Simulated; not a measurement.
Reactions of `C=CC=S`.

Gas-phase electronic energies from the program, PBE0-D4/def2-TZVP geometries. CBS: MP2 limit from def2 TZ/QZ plus the TZ coupled-cluster correction, frozen cores. This one scheme is used for every species, atoms too. DFT in def2-TZVPP. No spin–orbit coupling; open shells (•) take unrestricted orbitals. Spin–orbit coupling would lower the free atoms: a little for C, S. For Ge, Se outer-core shells are correlated without core-valence functions, so the limit isn't a true one: a few kJ/mol of doubt a bond, and 10 to 20 or more in all where bonds break to atoms. Scalar relativity is left out up to krypton. One conformer a species, not always the lowest.

```
                                          reaction  HF/CBS(def2) (kJ/mol)  r2SCAN-D4 (kJ/mol)  B2PLYP (kJ/mol)  CCSD(T)/CBS(def2) (kJ/mol)
                       `C=CC=S` → 3 C• + 4 H• + S•                   2357                3274             3228                        3248
            `C=CC=S` + `CCS` → `CCSC=S` + ethylene                     22                  -2                4                           5
          `C=CC=S` + `O=CO` → `O=COC=S` + ethylene                     55                  58               56                          58
               `C=CC=S` + `CBO` → `C=COBC` + `C=S`                     82                  93               89                          87
`C=CC=S` + `[GeH3][SeH]` → `C=C[Se][GeH3]` + `C=S`                     60                  62               55                          49
```

Largest T1 diagnostic: 0.018, for `O=COC=S`.

Wall times of runs on species here (4 to 12 atoms): PBE0-D4/def2-TZVPP single point (11 runs), 0.5 to 4.2 s each; r2SCAN-D4/def2-TZVPP single point (11 runs), 1.1 to 6 s each; CCSD(T)/def2-TZVPP single point (11 runs), 1.8 s to 4.5 min each; PBE0-D4/def2-TZVP vibrational analysis (9 runs), 12 s to 3.2 min each. They ran on 2 to 4 threads of various AMD EPYC, Arm Neoverse and Intel Xeon processors (where recorded). Some hosts were shared with other jobs. The program was a development build.
